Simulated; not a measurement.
Isolated molecules relaxed with PBE0-D4/def2-TZVP; ΔE leaves out vibrations. CCSD(T)/CBS adds triple-zeta CCSD(T) − MP2 to the extrapolated MP2 energy (def2 sets, frozen cores). Functionals use def2-TZVPP. Each species was taken in one conformer, which may not be the lowest.

Consider the ligand exchange at the Si–C bond: `O[SiH](O)/C=C\[SiH2]F` + `CO[SiH](F)S` → `CO[SiH](F)S[SiH2]F` + `C=C[SiH](O)O`.

| level | ΔE (kcal/mol) |
| --- | --- |
| ωB97X-V | -15.6 |
| ωB97M-V | -15.4 |

(1) What does CCSD(T)/CBS give? (Best estimate.)

Largest T1 diagnostic among the species: 0.012.

Answers

(1) The program gave: -16.3 kcal/mol. The listed levels differ from it by 0.7, 0.9 kcal/mol.

CCSD(T)/CBS has its own doubt, a few kJ/mol and more with outer-core shells, so smaller differences from it don't rank the levels.

Wall times of runs on species here: PBE0-D4/def2-TZVP vibrational analysis (2 runs), 2.1 to 2.4 min each. They ran on 4 threads of Arm Neoverse V2 or Intel Xeon at 2.8 GHz. Shared hosts; development build.
